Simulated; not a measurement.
Born–Oppenheimer molecular dynamics of H10OSi3 (14 atoms, charge 0, multiplicity 1). It starts at the highest image of a converged band. Of that band: Neighbouring images differ by up to 3.6 eV, so the band resolves the path poorly. A vibrational analysis at the climbing image gives one clearly imaginary mode, 340i cm⁻¹: a first-order saddle point.

All numbers below come from an electronic-structure code, RHF/6-31G*.

```json
{
 "ensemble": "NVE (velocity Verlet)",
 "time step": "0.5 fs",
 "steps asked": "200",
 "starting velocities drawn for": "300 K",
 "seed": "10867"
}
```

Frames 5 fs apart, positions in Å, forces in eV/Å.

Velocities at 5 fs (Å/ps):

```
Si -2.68 2.73 -0.08
O -2.65 -1.49 -3.81
Si 2.58 -1.08 -0.42
H 4.43 -12.20 -9.33
H 28.46 2.59 2.05
H -6.58 -16.34 3.94
H 2.48 -3.07 -8.20
H 4.43 14.50 -19.04
H 1.03 9.28 3.80
Si 0.80 -0.07 4.55
H -27.77 0.44 -10.01
H -4.63 -5.04 3.59
H 12.58 -14.77 -9.35
H 7.95 4.10 -10.02
```

```xyz
14
Properties=species:S:1:pos:R:3:forces:R:3 time_fs=5 energy_less_start_eV=0.186 T=180
Si -0.061 -0.209 0.137 0.12 -0.19 -0.88
O -0.534 -0.579 1.852 0.41 0.21 -0.73
Si -1.672 0.038 2.979 0.59 1.13 0.04
H -2.952 -0.342 2.404 -0.32 0.01 0.27
H -1.220 -0.596 4.205 -0.35 -0.24 0.27
H -1.483 1.537 3.121 -0.24 -0.98 -0.25
H 1.171 0.539 -0.093 0.16 -0.02 0.22
H -1.085 0.831 -0.076 -0.39 0.08 0.41
H -0.387 -1.183 -0.942 0.12 0.07 0.57
Si 1.821 -2.406 0.876 0.32 0.63 -0.27
H 1.226 -3.708 0.568 -0.09 -0.67 0.05
H 2.577 -2.098 -0.393 -0.23 0.10 0.15
H 2.949 -2.606 1.830 -0.09 -0.18 0.16
H 0.194 -1.270 2.023 0.00 0.04 -0.04
14
Properties=species:S:1:pos:R:3:forces:R:3 time_fs=10 energy_less_start_eV=0.247 T=142
Si -0.074 -0.193 0.133 -0.08 1.29 -0.26
O -0.544 -0.584 1.827 0.57 0.43 -0.92
Si -1.658 0.034 2.978 0.15 -1.75 0.17
H -2.949 -0.395 2.406 0.06 0.13 0.53
H -1.137 -0.598 4.218 -0.61 0.02 -0.27
H -1.534 1.429 3.115 0.06 1.42 -0.09
H 1.191 0.516 -0.101 -0.07 -0.11 0.32
H -1.091 0.892 -0.113 0.05 -0.37 0.49
H -0.378 -1.162 -0.882 -0.13 -0.70 -0.16
Si 1.825 -2.406 0.898 -0.40 -0.79 0.06
H 1.108 -3.729 0.540 0.58 0.52 0.36
H 2.532 -2.106 -0.371 -0.03 0.22 -0.22
H 2.990 -2.702 1.798 -0.29 -0.15 0.04
H 0.240 -1.254 1.971 0.14 -0.15 -0.03
14
Properties=species:S:1:pos:R:3:forces:R:3 time_fs=15 energy_less_start_eV=-0.037 T=325
Si -0.088 -0.170 0.127 -0.77 0.17 -0.12
O -0.545 -0.583 1.789 0.29 0.57 -0.27
Si -1.641 0.020 2.977 0.32 0.53 -0.59
H -2.950 -0.424 2.520 -0.25 0.00 0.14
H -1.180 -0.606 4.196 -0.02 -0.16 0.39
H -1.581 1.519 3.078 0.07 -0.75 -0.14
H 1.206 0.473 -0.039 0.09 0.04 0.11
H -1.101 0.884 -0.048 -0.16 0.08 -0.11
H -0.386 -1.262 -0.824 0.12 0.23 0.33
Si 1.827 -2.411 0.920 -0.22 -0.28 0.45
H 1.101 -3.669 0.583 0.07 -0.18 0.00
H 2.474 -2.065 -0.386 -0.08 0.18 0.10
H 2.972 -2.832 1.778 -0.05 0.03 0.04
H 0.324 -1.276 1.905 0.59 -0.47 -0.32
14
Properties=species:S:1:pos:R:3:forces:R:3 time_fs=20 energy_less_start_eV=-1.100 T=1011
Si -0.109 -0.143 0.121 -1.78 0.22 1.98
O -0.545 -0.571 1.746 -1.87 2.00 0.42
Si -1.621 0.007 2.971 0.72 -0.53 -1.50
H -2.994 -0.446 2.674 0.07 0.10 -0.08
H -1.239 -0.637 4.238 0.21 0.23 -0.04
H -1.610 1.501 3.014 0.14 -0.48 0.11
H 1.233 0.434 0.048 -0.06 -0.03 -0.16
H -1.141 0.890 -0.011 0.04 0.28 -0.83
H -0.368 -1.331 -0.713 0.24 0.35 -0.10
Si 1.826 -2.418 0.947 -0.66 -0.17 0.94
H 1.109 -3.649 0.626 -0.35 -0.45 -0.28
H 2.397 -1.981 -0.375 -0.16 0.20 0.53
H 2.941 -2.949 1.769 0.11 0.44 0.11
H 0.604 -1.445 1.751 3.35 -2.17 -1.10
14
Properties=species:S:1:pos:R:3:forces:R:3 time_fs=25 energy_less_start_eV=-1.345 T=1163
Si -0.144 -0.114 0.130 -1.41 0.84 2.26
O -0.566 -0.535 1.709 -1.23 1.04 0.67
Si -1.596 -0.011 2.954 0.27 -1.95 -0.94
H -3.021 -0.449 2.805 0.42 0.07 -0.38
H -1.246 -0.620 4.273 0.39 0.31 -0.46
H -1.605 1.412 2.973 0.15 1.15 0.18
H 1.243 0.394 0.101 -0.33 0.09 -0.21
H -1.164 0.947 -0.152 0.54 -0.26 -0.59
H -0.301 -1.334 -0.629 0.01 -0.14 -0.62
Si 1.832 -2.440 0.972 6.46 -9.46 -6.04
H 1.059 -3.702 0.616 0.17 0.72 0.06
H 2.298 -1.850 -0.270 0.35 0.18 -0.33
H 2.937 -2.975 1.784 0.39 0.18 -0.01
H 1.183 -1.711 1.625 -6.17 7.23 6.43
14
Properties=species:S:1:pos:R:3:forces:R:3 time_fs=30 energy_less_start_eV=-1.314 T=1149
Si -0.191 -0.080 0.157 -0.18 -0.25 -0.86
O -0.608 -0.481 1.682 -1.59 0.56 0.17
Si -1.569 -0.041 2.929 -0.36 1.88 0.16
H -2.971 -0.442 2.848 -0.22 -0.26 -0.49
H -1.158 -0.544 4.226 0.60 -0.28 0.20
H -1.567 1.490 2.971 0.02 -0.96 0.06
H 1.190 0.381 0.109 0.05 0.40 0.02
H -1.082 0.956 -0.425 0.02 -0.22 0.18
H -0.230 -1.337 -0.661 -0.22 0.56 0.20
Si 1.869 -2.507 0.973 -0.16 2.71 2.95
H 1.026 -3.632 0.608 -0.39 -0.17 -0.05
H 2.261 -1.690 -0.202 0.13 -0.52 0.21
H 3.012 -2.957 1.790 0.16 -0.23 -0.39
H 1.076 -1.198 2.221 2.14 -3.21 -2.36
14
Properties=species:S:1:pos:R:3:forces:R:3 time_fs=35 energy_less_start_eV=-1.792 T=1456
Si -0.239 -0.046 0.177 1.29 0.41 -2.81
O -0.672 -0.421 1.656 0.06 -0.75 -1.03
Si -1.544 -0.059 2.907 -1.28 1.47 2.78
H -2.950 -0.488 2.787 0.09 -0.22 -0.04
H -0.951 -0.518 4.190 -0.14 -0.27 -0.40
H -1.527 1.415 2.988 -0.24 0.12 0.11
H 1.138 0.453 0.122 0.00 0.27 0.31
H -0.994 0.918 -0.659 -0.52 0.07 0.72
H -0.206 -1.246 -0.668 -0.25 -0.29 0.14
Si 1.906 -2.557 0.997 0.13 3.03 3.02
H 0.922 -3.573 0.598 0.06 -0.01 0.22
H 2.261 -1.640 -0.107 0.06 -0.56 0.00
H 3.124 -2.994 1.711 -0.10 -0.61 -0.48
H 1.382 -1.337 2.332 0.82 -2.67 -2.54
14
Properties=species:S:1:pos:R:3:forces:R:3 time_fs=40 energy_less_start_eV=-1.317 T=1159
Si -0.276 -0.009 0.174 1.93 0.91 -3.93
O -0.736 -0.370 1.616 0.80 -1.30 -0.90
Si -1.531 -0.064 2.906 -1.72 0.52 3.22
H -2.912 -0.584 2.716 0.26 0.00 0.47
H -0.767 -0.558 4.082 -0.49 -0.25 -0.15
H -1.542 1.372 3.034 -0.37 0.80 0.27
H 1.084 0.584 0.202 -0.21 -0.06 0.19
H -1.021 0.895 -0.730 -0.59 0.25 0.72
H -0.236 -1.211 -0.644 0.03 -0.48 0.00
Si 1.945 -2.587 1.041 2.19 -6.59 -8.40
H 0.833 -3.519 0.637 0.57 0.30 0.38
H 2.283 -1.698 -0.035 0.11 0.30 -0.79
H 3.227 -3.180 1.513 -0.06 -0.86 -0.69
H 1.831 -1.955 2.033 -2.45 6.46 9.60
14
Properties=species:S:1:pos:R:3:forces:R:3 time_fs=45 energy_less_start_eV=-2.319 T=1796
Si -0.298 0.035 0.138 0.88 0.15 -3.11
O -0.790 -0.338 1.565 -0.13 -0.73 0.68
Si -1.531 -0.063 2.932 -0.67 1.46 1.26
H -2.835 -0.687 2.749 -0.45 -0.02 0.56
H -0.683 -0.657 3.951 -0.16 -0.12 0.61
H -1.637 1.457 3.134 -0.11 -1.11 0.07
H 0.993 0.710 0.316 0.20 -0.04 -0.39
H -1.179 0.927 -0.641 -0.14 0.10 0.19
H -0.259 -1.262 -0.614 0.27 0.61 0.03
Si 1.999 -2.642 1.058 2.61 0.82 2.72
H 0.834 -3.420 0.752 -0.68 -0.38 0.02
H 2.317 -1.720 -0.086 -0.31 -0.11 0.77
H 3.272 -3.525 1.170 -1.23 0.53 -0.08
H 1.930 -1.903 2.712 -0.09 -1.17 -3.31
14
Properties=species:S:1:pos:R:3:forces:R:3 time_fs=50 energy_less_start_eV=-1.941 T=1552
Si -0.313 0.081 0.077 -0.53 0.91 -0.25
O -0.845 -0.316 1.523 -0.46 -0.06 1.42
Si -1.537 -0.054 2.969 -0.09 -1.75 -0.08
H -2.834 -0.783 2.911 0.07 0.36 0.29
H -0.654 -0.769 3.933 -0.32 0.55 0.13
H -1.760 1.353 3.258 0.08 0.41 0.16
H 0.938 0.822 0.342 0.12 -0.10 -0.71
H -1.364 0.978 -0.504 0.57 -0.21 -0.33
H -0.221 -1.205 -0.596 0.33 0.11 -0.74
Si 2.072 -2.697 1.088 -0.64 -0.28 2.46
H 0.744 -3.368 0.890 0.44 0.42 0.17
H 2.295 -1.743 -0.002 0.01 0.47 0.35
H 3.079 -3.779 0.808 -0.12 0.51 0.72
H 1.974 -1.972 2.902 0.54 -1.33 -3.60
14
Properties=species:S:1:pos:R:3:forces:R:3 time_fs=55 energy_less_start_eV=-2.577 T=1953
Si -0.332 0.134 0.013 -0.80 0.16 1.50
O -0.906 -0.296 1.500 0.01 0.42 0.79
Si -1.545 -0.056 3.005 -0.36 -1.70 -0.56
H -2.829 -0.805 3.134 0.12 0.26 -0.27
H -0.682 -0.768 3.962 0.29 0.42 0.16
H -1.865 1.312 3.413 0.37 0.38 -0.19
H 0.910 0.913 0.212 -0.04 -0.08 -0.35
H -1.435 0.994 -0.448 0.28 0.08 -0.78
H -0.111 -1.106 -0.729 -0.02 0.21 -0.38
Si 2.140 -2.753 1.137 -2.30 -2.66 -6.46
H 0.721 -3.244 1.052 0.28 0.20 -0.20
H 2.274 -1.668 0.167 0.30 0.28 -0.05
H 2.849 -3.922 0.596 0.74 0.05 0.58
H 2.146 -2.326 2.334 1.13 1.97 6.22
14
Properties=species:S:1:pos:R:3:forces:R:3 time_fs=60 energy_less_start_eV=-2.883 T=2157
Si -0.357 0.189 -0.039 -0.83 -0.50 1.39
O -0.967 -0.270 1.489 0.52 0.63 -0.38
Si -1.555 -0.072 3.038 0.07 0.44 -0.16
H -2.808 -0.774 3.299 -0.34 -0.26 -0.52
H -0.649 -0.669 4.023 0.44 0.09 -0.08
H -1.882 1.346 3.515 0.56 -0.68 -0.78
H 0.878 0.988 0.005 -0.01 0.05 0.36
H -1.440 1.021 -0.562 -0.03 0.06 -0.45
H -0.011 -0.959 -0.941 -0.50 0.28 0.56
Si 2.190 -2.825 1.148 -0.06 1.53 1.95
H 0.754 -3.072 1.187 -0.35 -0.16 0.10
H 2.320 -1.546 0.342 0.38 -0.86 0.29
H 2.772 -4.035 0.519 0.43 0.36 0.29
H 2.604 -2.415 2.719 -0.28 -0.97 -2.56
```

Of the whole run (100 fs, mean temperature of the second half 1764 K): The conserved energy stayed within 2 meV per atom of its start (net change 0.099 meV per atom), so there is no drift, though single steps change it by up to 27 meV in the whole system, a sign of fast motions only just resolved. The kinetic energy rose, since the run started high on the potential surface and went downhill. It ends in pieces (H + H3Si + H6OSi2), so much of that is their flight and rotation, not heat. A run of 0.1 ps of so small a system gives no equilibrium averages. The orbitals stay closed-shell, which can raise the energy where a bond breaks towards radicals; this wasn't checked here.

The run took 8.3 min on 1 thread of Arm Neoverse V1, on a shared host, peak memory 0.18 GiB.
